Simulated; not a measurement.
Molecule: fluoride with 4 HF, H4F5, net charge -1, singlet state. It need not be the lowest isomer of its formula. SMILES: F.F.F.F.[F-]
Geometry from a B3LYP-D3(BJ)/def2-TZVP optimisation:
```xyz
9

F      0.0000     0.0000     0.0000
F      1.2178     1.5652     1.5083
H      0.7482     0.9617     0.9267
F     -2.4552     0.3103     0.2884
H     -1.5085     0.1907     0.1772
F      0.6245     0.4715    -2.3654
H      0.3837     0.2897    -1.4533
F      0.6129    -2.3470     0.5687
H      0.3766    -1.4420     0.3494
```
Charge -1, spin multiplicity 1.

Parts of the frozen-core correlation energy in aug-cc-pVTZ (hartree). Frozen orbitals: 5; correlated occupied orbitals by spin: 20 and 20; virtual: 297 and 297. Spin-orbit coupling is left out. No relativistic terms.

```tsv
term	value
reference (HF)	-499.86056
MP2 opposite-spin	-1.05720
MP2 same-spin	-0.37093
CCSD correlation	-1.42599
(T)	-0.04264
T1 diagnostic	0.012
largest doubles amplitude	0.010
```
